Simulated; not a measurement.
The rubidium ion Rb3+, 34 electrons, occupied as [Ar] 3d10 4s2 4p3.75 4d0.25 (fractional occupations, a model configuration).

Method: Dirac Kohn-Sham, LDA (Slater exchange, Perdew-Wang correlation), spin-unpolarised, spherical densities, finite nucleus; open shells are shared between the two j in proportion to 2j + 1; Fermi nuclear charge, rms radius 4.2036 fm; computed with a radial shooting solver on a logarithmic mesh with Libxc functionals.

Energy parts (eV):
| part | energy |
|---|---|
| total | -80953.847 |
| kinetic | 83234.433 |
| electron-nucleus | -194362.467 |
| Hartree | 32788.704 |
| exchange-correlation | -2614.517 |

Orbitals (lengths in bohr, moments of r in powers of bohr):
| orbital | occ. | eigenvalue (eV) | <r^2> | <r^4> |
|---|---|---|---|---|
| 1s1/2 | 2 | -15041.61 | 0.002192 | 0.00001239 |
| 2s1/2 | 2 | -2041.365 | 0.03733 | 0.002409 |
| 2p1/2 | 2 | -1856.629 | 0.02849 | 0.001636 |
| 2p3/2 | 4 | -1795.946 | 0.02991 | 0.001786 |
| 3s1/2 | 2 | -333.3883 | 0.3003 | 0.1422 |
| 3p1/2 | 2 | -267.1436 | 0.3064 | 0.1572 |
| 3p3/2 | 4 | -257.9904 | 0.3189 | 0.1701 |
| 3d3/2 | 4 | -141.5431 | 0.3333 | 0.2294 |
| 3d5/2 | 6 | -139.9841 | 0.3379 | 0.2357 |
| 4s1/2 | 2 | -64.8010 | 2.175 | 7.153 |
| 4p1/2 | 1.25 | -48.2024 | 2.731 | 11.63 |
| 4p3/2 | 2.5 | -47.0916 | 2.827 | 12.44 |
| 4d3/2 | 0.1 | -24.0136 | 5.445 | 49.05 |
| 4d5/2 | 0.15 | -23.9072 | 5.493 | 49.86 |
| 5s1/2 | 0 | -21.4266 | 11.49 | 187.4 |
| 5p1/2 | 0 | -16.9464 | 15.13 | 327.4 |
| 5p3/2 | 0 | -16.7050 | 15.52 | 344.2 |

The highest occupied level is 4d5/2 at -23.907 eV. The electron density at the nucleus is 5.47e+04 e/bohr^3.

Run time: the calculation behind this took 0.17 s on one thread (processor not recorded).
